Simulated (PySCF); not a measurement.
Al(H)(OH)2(AsH3) (AlAsH₆O₂), SMILES [AsH3].[OH][AlH][OH] (of its parts, which are bonded in the computed structure), neutral, multiplicity 1. Atoms are numbered in the order given.

```xyz
10

Al    -0.7236     0.1311     1.2796
H     -1.3971    -1.2525     1.6320
O      0.5734     0.7920     2.1944
H      0.9766     0.3590     2.9517
O     -1.6330     1.2416     0.3253
H     -1.4142     2.1776     0.2863
As     0.5276    -0.5315    -1.0958
H      1.6390    -1.4897    -1.5028
H      1.1019     0.6866    -1.7945
H     -0.4330    -0.9143    -2.2049
```
Charge 0, spin multiplicity 1.

Geometry optimised at B3LYP-D3(BJ)/def2-SVP. The structure was generated by enumeration; whether it is a known compound was not checked. Other conformers were not sampled.

Level of theory: PySCF with TDDFT-LC-ωPBE/def2-SVPD.

Vertical excitations. Isolated molecule, no solvent.

```csv
state,energy (eV),λ (nm),f,main pairs
S1,7.11,174,0.015,"HOMO→LUMO+1 66 %, HOMO→LUMO+3 10 %"
S2,7.31,170,0.016,"HOMO→LUMO+2 59 %, HOMO→LUMO 12 %"
S3,7.56,164,0.392,"HOMO→LUMO 48 %, HOMO→LUMO+2 15 %, HOMO→LUMO+1 15 %"
S4,7.89,157,0.061,"HOMO−2→LUMO 25 %, HOMO−1→LUMO 21 %, HOMO−2→LUMO+1 8 %, HOMO−1→LUMO+4 7 %"
S5,7.95,156,0.099,"HOMO→LUMO+3 40 %, HOMO−1→LUMO+1 8 %, HOMO−2→LUMO+2 6 %"
S6,8.09,153,0.062,"HOMO→LUMO+4 21 %, HOMO−1→LUMO 19 %, HOMO−2→LUMO 10 %, HOMO−1→LUMO+1 7 %"
S7,8.43,147,0.150,"HOMO−1→LUMO+1 19 %, HOMO→LUMO+4 16 %, HOMO−2→LUMO+2 15 %, HOMO→LUMO+6 8 %"
S8,8.51,146,0.090,"HOMO−3→LUMO+2 22 %, HOMO−3→LUMO 20 %, HOMO−1→LUMO+2 16 %, HOMO−3→LUMO+5 6 %"
S9,8.69,143,0.152,"HOMO→LUMO+5 27 %, HOMO−3→LUMO+2 8 %, HOMO→LUMO+8 7 %, HOMO→LUMO+3 6 %"
S10,8.71,142,0.003,"HOMO→LUMO+4 23 %, HOMO→LUMO+7 10 %, HOMO−1→LUMO+1 8 %, HOMO−1→LUMO 8 %"
T1,6.16,201,0,"HOMO→LUMO+1 47 %, HOMO→LUMO+3 21 %"
T2,6.27,198,0,HOMO→LUMO+2 64 %
T3,6.88,180,0,"HOMO→LUMO 28 %, HOMO→LUMO+1 22 %, HOMO→LUMO+3 16 %"
T4,7.19,172,0,"HOMO→LUMO 24 %, HOMO−1→LUMO+1 17 %, HOMO→LUMO+5 6 %, HOMO→LUMO+3 5 %"
```
Triplets are in the Tamm–Dancoff approximation, which puts them higher than full response would, so one can lie above its singlet here.
